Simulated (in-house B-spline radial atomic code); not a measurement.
Inner levels of radium as electrons are removed. A shift is the extra binding of the orbital against the neutral atom ([Rn] 7s2). The density at the nucleus is averaged over the nuclear charge. Computed with a radial B-spline atomic code at the basis-set limit: Dirac-Hartree-Fock, jj configuration that fills j = l - 1/2 first, finite nuclei.

A number in brackets counts the electrons of a j subshell.

| ion | configuration | shift of 3d5/2 (eV) | shift of 4p1/2 (eV) | shift of 4p3/2 (eV) | radius of 3d5/2 (bohr) | radius of 4p1/2 (bohr) | radius of 4p3/2 (bohr) | Σ<r²> (bohr²) | change of density at nucleus (bohr⁻³) |
| --- | --- | --- | --- | --- | --- | --- | --- | --- | --- |
| Ra | [Rn] 7s2 | 0 | 0 | 0 | 0.14847 | 0.34305 | 0.37711 | 116.57 | - |
| Ra+ | [Rn] 7s1 | 5.4194 | 5.4167 | 5.4175 | 0.14847 | 0.34304 | 0.37711 | 81.457 | -42.96 |
| Ra2+ | [Xe] 4f14 5d10 6s2 6p6 | 11.921 | 11.911 | 11.913 | 0.14847 | 0.34304 | 0.3771 | 58.069 | -124.26 |
| Ra3+ | [Xe] 4f14 5d10 6s2 6p1/2(2) 6p3/2(3) | ? | ? | ? | ? | ? | ? | ? | ? |
| Ra4+ | [Xe] 4f14 5d10 6s2 6p1/2(2) 6p3/2(2) | 36.694 | 36.625 | 36.499 | 0.14847 | 0.34302 | 0.37712 | 45.243 | 38.74 |
| Ra5+ | [Xe] 4f14 5d10 6s2 6p1/2(2) 6p3/2(1) | ? | ? | ? | ? | ? | ? | ? | ? |
| Ra6+ | [Xe] 4f14 5d10 6s2 6p1/2(2) | 64.486 | 64.295 | 63.994 | 0.14847 | 0.34299 | 0.37712 | 35.085 | 230.64 |
| Ra7+ | [Xe] 4f14 5d10 6s2 6p1/2(1) | 80.391 | 79.942 | 79.755 | 0.14847 | 0.34301 | 0.37709 | 31.203 | 258.02 |
| Ra8+ | [Xe] 4f14 5d10 6s2 | 96.977 | 96.228 | 96.169 | 0.14847 | 0.34303 | 0.37705 | 27.636 | 282.02 |
| Ra9+ | [Xe] 4f14 5d10 6s1 | 115.11 | 114.18 | 114.09 | 0.14846 | 0.343 | 0.37699 | 24.7 | -566.64 |
| Ra10+ | [Xe] 4f14 5d10 | 133.84 | 132.69 | 132.56 | 0.14846 | 0.34297 | 0.37693 | 21.945 | -1497.86 |
| Ra11+ | [Xe] 4f14 5d3/2(4) 5d5/2(5) | 160.56 | 158.97 | 158.62 | 0.14846 | 0.34288 | 0.37683 | 20.519 | -1368.64 |
| Ra12+ | [Xe] 4f14 5d3/2(4) 5d5/2(4) | 188.1 | 186.01 | 185.41 | 0.14845 | 0.34279 | 0.37671 | 19.173 | -1230.01 |
| Ra13+ | [Xe] 4f14 5d3/2(4) 5d5/2(3) | 216.45 | 213.77 | 212.92 | 0.14845 | 0.34268 | 0.37657 | 17.901 | -1081.71 |
| Ra14+ | [Xe] 4f14 5d3/2(4) 5d5/2(2) | ? | ? | ? | ? | ? | ? | ? | ? |
| Ra15+ | [Xe] 4f14 5d3/2(4) 5d5/2(1) | 275.49 | 271.41 | 269.97 | 0.14843 | 0.34244 | 0.37626 | 15.547 | -757.46 |
| Ra16+ | [Xe] 4f14 5d3/2(4) | 306.15 | 301.26 | 299.49 | 0.14842 | 0.3423 | 0.37608 | 14.453 | -581.75 |
| Ra17+ | [Xe] 4f14 5d3/2(3) | 338.32 | 331.95 | 330.26 | 0.1484 | 0.3422 | 0.37586 | 13.442 | -384.06 |
| Ra18+ | [Xe] 4f14 5d3/2(2) | 371.24 | 363.28 | 361.67 | 0.14838 | 0.34209 | 0.37562 | 12.475 | -177.3 |

(1) Fill in the row of Ra3+.

(2) Fill in the row of Ra5+.

(3) Fill in the row of Ra14+.

Answers

(1) shift of 3d5/2 (eV): 23.901; shift of 4p1/2 (eV): 23.869; shift of 4p3/2 (eV): 23.813; radius of 3d5/2 (bohr): 0.14847; radius of 4p1/2 (bohr): 0.34303; radius of 4p3/2 (bohr): 0.37711; Σ<r²> (bohr²): 51.231; change of density at nucleus (bohr⁻³): -46.61.

(2) shift of 3d5/2 (eV): 50.238; shift of 4p1/2 (eV): 50.116; shift of 4p3/2 (eV): 49.909; radius of 3d5/2 (bohr): 0.14847; radius of 4p1/2 (bohr): 0.34301; radius of 4p3/2 (bohr): 0.37712; Σ<r²> (bohr²): 39.905; change of density at nucleus (bohr⁻³): 131.29.

(3) shift of 3d5/2 (eV): 245.59; shift of 4p1/2 (eV): 242.25; shift of 4p3/2 (eV): 241.11; radius of 3d5/2 (bohr): 0.14844; radius of 4p1/2 (bohr): 0.34256; radius of 4p3/2 (bohr): 0.37643; Σ<r²> (bohr²): 16.694; change of density at nucleus (bohr⁻³): -924.29.

Time and hardware: 19 timed runs behind this needed 0.77 to 3.2 s of wall time each (median 1.4 s), on one thread (processor not recorded).
